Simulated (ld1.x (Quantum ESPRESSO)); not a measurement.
**Cutoff test, nobelium, RRKJ**

* Element: No
* Generator: ld1.x (Quantum ESPRESSO) 7.5
* Type: norm-conserving RRKJ (Kleinman–Bylander form)
* Functional: PBE
* Relativity: scalar-relativistic
* Frozen core: [Xe] 4f14 5d10 5f13
* Valence charge: 11
* Reference configuration: 6s2 6p6 6d1 7s2 7p0
* Partial waves: 6s (bound): rc 1.90 bohr; 6p (bound): rc 2.15 bohr; 6d (bound): rc 3.80 bohr
* Local potential: all-electron potential smoothed inside 2.55 bohr (lloc = -2)
* Core correction: a·sin(br)/r model core, default radius (core density twice the valence density)

Occupied shells without a wave of their own: 7s. They enter only through the test configuration that unscreens the potential, and ld1.x also counts them in the model core charge.

The pseudo-atom Hamiltonian at the reference potential is diagonalised in spherical Bessel functions j_l(qr) that vanish at 20 bohr, with q² up to the cutoff. All-electron valence levels (Ry): 6s -5.0504, 7s -0.3735, 6p -2.1500, 7p -0.0814, 6d -0.1028.

Question: How do the lowest levels (Ry) of each channel move with the cutoff, and are there ghosts?

Answer:

```tsv
cutoff (Ry)	s #1	s #2	s #3	p #1	p #2	p #3	d #1	d #2	f #1	Σ f·Δε (mRy)
8	-4.8584	-0.3448	-0.0075	-2.0434	-0.0733	0.0479	-0.0972	0.0514	0.0937	1039.8
12	-4.8897	-0.3457	-0.0076	-2.1395	-0.0789	0.0459	-0.1028	0.0508	0.0937	392.8
21	-5.0261	-0.3496	-0.0080	-2.1458	-0.0792	0.0457	-0.1028	0.0508	0.0937	75.1
30	-5.0492	-0.3502	-0.0080	-2.1498	-0.0794	0.0457	-0.1028	0.0508	0.0937	3.6
45	-5.0502	-0.3502	-0.0080	-2.1499	-0.0794	0.0457	-0.1028	0.0508	0.0937	0.7
55	-5.0503	-0.3502	-0.0080	-2.1499	-0.0794	0.0457	-0.1028	0.0508	0.0937	0.2
400	-5.0504	-0.3502	-0.0080	-2.1500	-0.0794	0.0457	-0.1028	0.0508	0.0937	0.0
```

Result: no extra level below or beside the all-electron valence levels (s, p, d, f tested); 10 mRy is reached at 30 Ry and 1 mRy at 45 Ry.

The potential misses its own reference levels by up to 0.3 eV. ld1.x takes every shell without a wave as core, so the model core holds the 7s electrons as well and exchange and correlation see them twice. This cancels in the reference configuration, but the file is broken for other ones, and its errors say nothing about a proper core correction. Its largest configuration-test error is -1049 meV.

The calculation behind this took 2.8 s of wall time on one thread (processor not recorded).
